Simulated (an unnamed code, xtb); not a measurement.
One start relaxed at several levels (xtb for GFN2-xTB, else the unnamed code in def2-TZVP; the unnamed code runs restricted): [GeH5O4]+ (intended: SMILES [OH][Ge]([OH])([OH])[OH2+]), torsions set: O1-Ge2-O5-H9 = 60 deg, O5-Ge2-O3-H7 = 90 deg.

```xyz
10

O      0.8375     1.3565     0.9478
Ge     0.1614     0.4673    -0.2889
O      1.1585    -0.3318    -1.3628
O     -1.3773     0.8962    -0.7785
O     -0.3491    -1.2609     0.8429
H      1.7806     1.3181     1.1367
H      0.8201    -0.7073    -2.1803
H     -1.8057     1.6769    -0.4133
H     -0.9495    -1.2520     1.6014
H     -0.2768    -2.1625     0.4950
```
Charge +1, spin multiplicity 1.

Bonds are judged by distance (1.2 times the sum of covalent radii, 1.32 for bridging hydrogen, 1.5 where pieces are held stiffly; atoms across a flat four-ring of two O, N, S or halogen bridges, and doubly bridged s-block atoms, are not joined).

| level | first stationary point | lowering from it (kcal/mol) | final structure | point group | Ge–O bonds (Å) | O–H bonds (Å) | lowest mode (cm⁻¹) | rough cost (core-s, shared machine) |
|---|---|---|---|---|---|---|---|---|
| GFN2-xTB | minimum | 0.0 | same bonds | C1 | 1.666 to 2.131 | 0.962 to 0.968 | 50 | - |
| PBE | minimum | 0.0 | same bonds | C1 | 1.738 to 2.001 | 0.977 to 0.981 | 70 | 300 |
| PBE0 | minimum | 0.0 | same bonds | C1 | 1.714 to 1.954 | 0.965 to 0.970 | 75 | 600 |
